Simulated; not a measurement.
Program: an electronic-structure code.

Input:

```yaml
crystal:
  lattice:
    - [7.398, 0.0, 0.0]
    - [-3.699, 6.406856, 0.0]
    - [0.0, 0.0, 11.0]
  atoms:
    - { symbol: C, position: [0.01399191, 0.01057285, 0.07876676] }
    - { symbol: C, position: [0.23516206, 0.12113103, 0.07877078] }
    - { symbol: C, position: [0.01213392, 0.34419014, 0.07883876] }
    - { symbol: C, position: [0.23700719, 0.45659854, 0.0788459] }
    - { symbol: C, position: [0.01424128, 0.67937859, 0.07882018] }
    - { symbol: C, position: [0.2348588, 0.78969207, 0.07883406] }
    - { symbol: C, position: [0.34548278, 0.01084494, 0.07877006] }
    - { symbol: C, position: [0.57035313, 0.12331065, 0.07874093] }
    - { symbol: C, position: [0.34758956, 0.34599633, 0.07871662] }
    - { symbol: C, position: [0.56823252, 0.45630349, 0.07861347] }
    - { symbol: C, position: [0.34731912, 0.6772684, 0.07883354] }
    - { symbol: C, position: [0.56850484, 0.78786255, 0.07868849] }
    - { symbol: C, position: [0.68096313, 0.01274294, 0.0787457] }
    - { symbol: C, position: [0.90158814, 0.12305091, 0.07877446] }
    - { symbol: C, position: [0.68067995, 0.34392457, 0.07868991] }
    - { symbol: C, position: [0.90182428, 0.45451933, 0.07881073] }
    - { symbol: C, position: [0.6788199, 0.67752774, 0.07860582] }
    - { symbol: C, position: [0.90367464, 0.78993479, 0.07870981] }
    - { symbol: C, position: [0.62640757, 0.56399336, 0.37643854] }
    - { symbol: O, position: [0.48791422, 0.57470347, 0.41144019] }
basis:
  ecutwfc: 420.0
kpoints:
  mp_grid: { grid: [2, 2, 1] }
hamiltonian:
  xc: pbesol
  pseudopotentials: { kind: paw, paw: { folder: soft_1 } }
scf:
  occupations: { method: fermi_dirac, width: 0.02 }
  lower_state_search: "off"
  max_iter: 5
neb:
  images: 5
  f_tol: 0.03
  initial_path: idpp
  max_iterations: 8
  final_atoms:
    - { symbol: C, position: [0.02357357, 0.01966692, 0.0712434] }
    - { symbol: C, position: [0.24435602, 0.13005284, 0.07123848] }
    - { symbol: C, position: [0.02352104, 0.35092983, 0.07132939] }
    - { symbol: C, position: [0.24456049, 0.4614756, 0.0713003] }
    - { symbol: C, position: [0.02152445, 0.68436452, 0.07132418] }
    - { symbol: C, position: [0.24644655, 0.79681805, 0.07132624] }
    - { symbol: C, position: [0.35680414, 0.01756787, 0.07126253] }
    - { symbol: C, position: [0.57773731, 0.1280277, 0.07124703] }
    - { symbol: C, position: [0.35486649, 0.35110298, 0.07117678] }
    - { symbol: C, position: [0.57967461, 0.46347845, 0.07108064] }
    - { symbol: C, position: [0.35696723, 0.68629733, 0.07129442] }
    - { symbol: C, position: [0.57761103, 0.79663859, 0.07115854] }
    - { symbol: C, position: [0.68815665, 0.01765796, 0.07122835] }
    - { symbol: C, position: [0.91310161, 0.13015448, 0.0712587] }
    - { symbol: C, position: [0.69021558, 0.35295978, 0.07119457] }
    - { symbol: C, position: [0.91102397, 0.46335516, 0.07133044] }
    - { symbol: C, position: [0.69005113, 0.68424642, 0.07107145] }
    - { symbol: C, position: [0.91113112, 0.79476471, 0.07118307] }
    - { symbol: C, position: [0.59578567, 0.57664705, 0.36637944] }
    - { symbol: O, position: [0.73363207, 0.57527518, 0.41046295] }
  order_check: true
```

Command:

```bash
$ dft run input.yaml --threads 1 --pin off --max-ram 3072MiB --backend cpu --events-out ev --progress --plain --runs-dir out
```

Problem. What does the program answer?

Solution. No converged result was reached.

```
[...]
Error: did not converge after 5 iterations: dr2 = 1.02e-2 (threshold 1.00e-7), under the density mixer `msr1`, which `scf.mixing.algorithm: auto` chose by the deck's other keys (type `scf.mixing.algorithm: msr1` to keep it); raise `scf.max_iter`, which need not help a stalled SCF, or adjust the mixing (`scf.mixing`) or, under a smearing, its width (`scf.occupations.width`, in either direction: another width is another result); this run sums exchange and correlation on more points than the dense …
```

The PBEsol path search behind this (20 atoms in its input) lasted 4.8 s of wall time on one thread of Intel Xeon Platinum 8375C (Ice Lake), with a peak memory of 0.63 GiB. The host was shared, and the program was a development build.
